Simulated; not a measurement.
Born–Oppenheimer molecular dynamics of CH$_{2}$AlNO (6 atoms, charge 0, multiplicity 1). It starts from a relaxed structure.

These are results of an electronic-structure code, RKS r2SCANh/6-31G, not measurements.

```yaml
ensemble: NVE (velocity Verlet)
time_step: 0.5 fs
steps_asked: 150
starting_velocities_drawn_for: 400 K
seed: 170833
```

First frame:

```xyz
6
Properties=species:S:1:pos:R:3
N 1.121 -0.898 -1.104
C 0.376 -0.322 -0.277
O 0.288 -0.530 1.110
Al -0.928 0.791 0.690
H 1.054 -0.621 -2.080
H -1.912 1.580 1.660
```

(1) What does the run give?

(2) What happens to the structure?

(3) How do temperature and energy run in time?

Answers

(1) The run went to its last step.

```yaml
steps_done: 150
time_covered: 75 fs
mean_temperature_over_the_second_half: 227 K
spread_of_the_potential_energy_over_the_second_half: 5.4 meV per atom
mean_potential_energy_of_the_second_half_above_the_start: 15.0 meV per atom
```

The conserved energy stayed within 0.3 meV per atom of its start (net change 0.044 meV per atom), so the integration is sound. The temperature averaged 0.57 of the 400 K drawn at the start: a run that starts near a minimum puts about half its kinetic energy into the potential. A run of 0.075 ps of so small a system gives no equilibrium averages. Limits of this set-up: no polarisation functions.

(2) The same pairs are bonded in the first frame and the last. Pairs count as bonded within 1.25 times the sum of covalent radii (0.12 Å more for H–H). This is one draw of velocities; another would differ in detail.

(3) 
| time (fs) | T (K) | potential energy less start (eV) | conserved less start (meV/atom) |
| --- | --- | --- | --- |
| 0.0 | 400 | 0.000 | 0.00 |
| 2.5 | 271 | 0.068 | 0.26 |
| 5.0 | 286 | 0.059 | 0.10 |
| 7.5 | 217 | 0.096 | 0.22 |
| 10.0 | 272 | 0.066 | 0.03 |
| 12.5 | 170 | 0.120 | 0.17 |
| 15.0 | 157 | 0.127 | 0.17 |
| 17.5 | 173 | 0.118 | 0.14 |
| 20.0 | 120 | 0.146 | 0.18 |
| 22.5 | 130 | 0.140 | 0.05 |
| 25.0 | 67 | 0.174 | 0.24 |
| 27.5 | 163 | 0.123 | 0.04 |
| 30.0 | 40 | 0.188 | 0.30 |
| 32.5 | 140 | 0.135 | 0.05 |
| 35.0 | 100 | 0.157 | 0.23 |
| 37.5 | 198 | 0.105 | 0.03 |
| 40.0 | 132 | 0.140 | 0.24 |
| 42.5 | 237 | 0.085 | 0.11 |
| 45.0 | 253 | 0.077 | 0.18 |
| 47.5 | 286 | 0.059 | 0.09 |
| 50.0 | 285 | 0.060 | 0.10 |
| 52.5 | 272 | 0.067 | 0.19 |
| 55.0 | 302 | 0.051 | 0.10 |
| 57.5 | 212 | 0.099 | 0.25 |
| 60.0 | 303 | 0.050 | 0.02 |
| 62.5 | 225 | 0.092 | 0.23 |
| 65.0 | 277 | 0.064 | 0.04 |
| 67.5 | 151 | 0.131 | 0.28 |
| 70.0 | 220 | 0.094 | 0.05 |
| 72.5 | 98 | 0.158 | 0.23 |
| 75.0 | 141 | 0.134 | 0.04 |

Time of the run: 3.1 min on 1 thread of Intel(R) Xeon(R) 6975P-C (Granite Rapids), on a shared host, peak memory 0.11 GiB.
